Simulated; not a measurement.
Reaction (substitution at a C–B bond): `FB[CH2][GeH3]` + `BO` → `BO[CH2][GeH3]` + `BF`

Program: an electronic-structure code. Geometries: PBE0-D4/def2-TZVP. ΔE: electronic, gas phase. CCSD(T)/CBS adds triple-zeta CCSD(T) − MP2 to the extrapolated MP2 energy (def2 sets, frozen cores). This one scheme is used for every species. DFT in def2-TZVPP. For Ge outer-core shells are correlated without core-valence functions, which leaves a few kJ/mol of doubt a bond. Scalar relativity is left out up to krypton. Each species was taken in one conformer, which may not be the lowest.

`FB[CH2][GeH3]`:

Cartesian coordinates in Å:
```
F 0.325 -0.640 -2.350
B 0.864 -0.635 -1.135
C 0.603 0.547 -0.183
Ge -0.964 0.115 0.946
H 1.502 -1.606 -0.832
H 0.359 1.478 -0.700
H 1.422 0.709 0.520
H -0.703 -1.171 1.746
H -1.198 1.280 1.921
H -2.209 -0.077 0.066
```

`BO`:

Cartesian coordinates in Å:
```
B 0.245 -0.243 -0.241
O -0.786 0.040 0.579
H 0.346 -1.376 -0.611
H 1.017 0.617 -0.573
H -0.822 0.962 0.846
```

`BO[CH2][GeH3]`:

```xyz
11

B     0.935   -1.441    1.229
O     0.952   -0.733    0.090
C     0.479    0.603    0.020
Ge   -1.128    0.697   -1.124
H     0.525   -0.942    2.244
H     1.344   -2.563    1.171
H     0.250    0.986    1.020
H     1.269    1.221   -0.413
H    -0.794    0.183   -2.531
H    -1.599    2.160   -1.202
H    -2.233   -0.171   -0.503
```

`BF`:

Cartesian coordinates in Å:
```
B 0.000 -0.002 0.050
F 0.010 0.058 -1.266
H -1.014 0.293 0.615
H 1.005 -0.349 0.601
```

| level | ΔE (eV) |
| --- | --- |
| PBE-D4 | 1.35 |
| PBE0-D4 | 1.39 |
| ωB97X-V | 1.31 |
| B2PLYP | 1.32 |
| PBE0 | 1.40 |
| HF/def2-TZVPP | 1.27 |
| CCSD/def2-TZVPP | 1.34 |
| HF/CBS(def2) | 1.26 |

Question: What does CCSD(T)/CBS give? (Estimate.)

Answer: The calculation gave: +1.37 eV. The listed levels differ from it by -0.02, 0.02, -0.06, -0.05, 0.03, -0.10, -0.03, -0.11 eV.

Largest T1 diagnostic among the species: 0.014.

From PBE to PBE0 (25 % exact exchange), in def2-TZVPP and without D4, ΔE moves by +0.04 eV. In def2-TZVPP, CCSD(T) changes the Hartree–Fock value by +0.08 eV (the triples alone add −0.00 eV) and MP2 changes it by +0.15 eV.

CCSD(T)/CBS has its own doubt, a few kJ/mol and more with outer-core shells, so smaller differences from it don't rank the levels.

Wall times of runs on species here (4 to 11 atoms): PBE-D4/def2-TZVPP single point (4 runs), 0.4 to 3.3 s each; PBE0-D4/def2-TZVPP single point (4 runs), 0.3 to 3.7 s each; wB97X-V/def2-TZVPP single point (4 runs), 0.95 to 8.5 s each; PBE0-D4/def2-TZVP relaxation (4 runs), 1.9 to 51 s each; PBE0-D4/def2-TZVP vibrational analysis (3 runs), 2.1 s to 2.4 min each; CCSD(T)/def2-TZVPP single point (4 runs), 0.8 s to 2.9 min each. They ran on 2 to 4 threads of Arm Neoverse V1 or virtual AMD Turin (where recorded). Some hosts were shared, so the times are rough. The program was a development build.
